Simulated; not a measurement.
One geometry of BCl2Ph (C6H5BCl2), several levels of theory.

```yaml
crystal:
  periodic: [false, false, false]
  atoms:
    - {symbol: B, position_ang: [1.224972, 2.050363, -0.012891]}
    - {symbol: Cl, position_ang: [2.065184, 2.632816, 1.430106]}
    - {symbol: Cl, position_ang: [1.331894, 3.052697, -1.465938]}
    - {symbol: C, position_ang: [0.428871, 0.718161, -0.004465]}
    - {symbol: C, position_ang: [0.348631, -0.077937, 1.166280]}
    - {symbol: C, position_ang: [-0.368746, -1.279964, 1.175645]}
    - {symbol: C, position_ang: [-1.023836, -1.713984, 0.010734]}
    - {symbol: C, position_ang: [-0.958831, -0.942117, -1.161668]}
    - {symbol: C, position_ang: [-0.240554, 0.259395, -1.167331]}
    - {symbol: H, position_ang: [0.861829, 0.261807, 2.078873]}
    - {symbol: H, position_ang: [-0.419458, -1.884158, 2.094282]}
    - {symbol: H, position_ang: [-1.588388, -2.659329, 0.016618]}
    - {symbol: H, position_ang: [-1.471853, -1.281619, -2.074391]}
    - {symbol: H, position_ang: [-0.189714, 0.863858, -2.085843]}
basis:
  gaussian: {orbitals: def2-SVP, initial_orbitals: start.molden}
hamiltonian: {xc: {name: LC-wPBE, parameters: {omega: 0.3/bohr}}}
scf: {omitted_lower_state_checks: [starts]}
output: {orbitals: {seedname: orbitals}}
```

The file start.molden holds the orbitals of an earlier run on this structure, at another level or in another basis.

```sh
$ dft run in.yaml --threads 2 --pin off --events-out ev --progress --plain --max-ram 32768MiB --backend cpu
```

It prints (some lines left out):

```
Functional definition: LC-wPBE
1782 factors; their error is unknown
391 factors; integrals over basis functions are off by at most 7.7e-6 eV
mean field evaluation 1: about -32001.4343 eV, gradient 9.7e0 eV
mean field evaluation 2: about -32001.6781 eV, gradient 2.0e-1 eV
mean field evaluation 4: about -32001.5871 eV, gradient 6.7e-4 eV
mean field -32001.58705316 eV, -1176.0366327487 hartree, gradient 2.3e-5 eV, S^2 0.000000; 0 other end points of the search recorded, 0 dependent functions left out
reference -32001.58705317 eV, -1176.0366327492 hartree; 40, 40 occupied and 119, 119 virtual orbitals, 1782 factors
Total energy: -32001.58705317 eV, -1176.0366327492 hartree
Checks for a lower state left out: starts
```

Run time 3.9 s (2 threads of AMD EPYC 7R13 on a shared host).

As the first input, with `gaussian: {orbitals: def2-TZVP, initial_orbitals: start.molden}`, `hamiltonian: {xc: pbe}`, `correlation: {method: rpa}` and without the key `output` (abridged; 7.5 s, on the card):

```
Functional definition: PBE
mean field -32011.28896051 eV, -1176.3931712677 hartree, gradient 1.0e-6 eV, S^2 0.000000
17 core orbitals not correlated: weight in the atoms' cores, before any rotation towards them, 1.000 or more for the frozen orbitals, at most 0.000 for the correlated occupied ones
Total energy: -32004.68515627 eV, -1176.1504859383 hartree
Checks for a lower state left out: starts
```

The first input with `hamiltonian: {xc: pbe, dispersion: d4}` (abridged; 3.2 s):

```
Functional definition: PBE
mean field -31995.43232126 eV, -1175.8104505233 hartree, gradient 1.2e-5 eV, S^2 0.000000
Total energy: -31995.92000728 eV, -1175.8283726540 hartree
Checks for a lower state left out: starts
```

First input, but with `gaussian: {orbitals: def2-TZVP, initial_orbitals: start.molden}`, `hamiltonian: {xc: {name: BLYP}, dispersion: d4}` (abridged; 4.4 s, on the card):

```
Functional definition: BLYP
mean field -32027.58354551 eV, -1176.9919862218 hartree, gradient 1.9e-5 eV, S^2 0.000000
Total energy: -32028.65256775 eV, -1177.0312720642 hartree
Checks for a lower state left out: starts
```

As the first input, with `gaussian: {orbitals: def2-TZVP, initial_orbitals: start.molden}`, `hamiltonian: {xc: {name: BHLYP}, dispersion: d4}` (abridged; 6 s, on the card):

```
Functional definition: BHLYP
mean field -32026.54438273 eV, -1176.9537976940 hartree, gradient 1.3e-5 eV, S^2 0.000000
Total energy: -32027.13274712 eV, -1176.9754196864 hartree
Checks for a lower state left out: starts
```

The first input with `gaussian: {orbitals: def2-TZVP, initial_orbitals: start.molden}`, `correlation: {method: mp2}` and without the key `hamiltonian` (abridged; 6 s, on the card):

```
Functional definition: HF
mean field -31946.53953258 eV, -1174.0136736800 hartree, gradient 5.0e-6 eV, S^2 0.000000; unrestricted orbitals would lower it
17 core orbitals not correlated: weight in the atoms' cores, before any rotation towards them, 1.000 or more for the frozen orbitals, at most 0.000 for the correlated occupied ones
second order -37.86889030 eV of doubles, -0.00000000 eV of singles
Total energy: -31984.40842288 eV, -1175.4053297302 hartree
Checks for a lower state left out: starts
```

The first input with `gaussian: {orbitals: def2-TZVPD, initial_orbitals: start.molden}`, `hamiltonian: {xc: pbe, dispersion: d4}` (abridged; 7 s, on the card):

```
Functional definition: PBE
mean field -32011.34465560 eV, -1176.3952180246 hartree, gradient 1.9e-5 eV, S^2 0.000000
Total energy: -32011.83238095 eV, -1176.4131416004 hartree
Checks for a lower state left out: starts
```

Geometry: PBE-D4/def2-SVP.

Correlated methods freeze 17 core orbitals. At MP2/def2-TZVP the restricted singlet (for correlated methods, its reference) is unstable: a solution with broken spin symmetry lies lower.
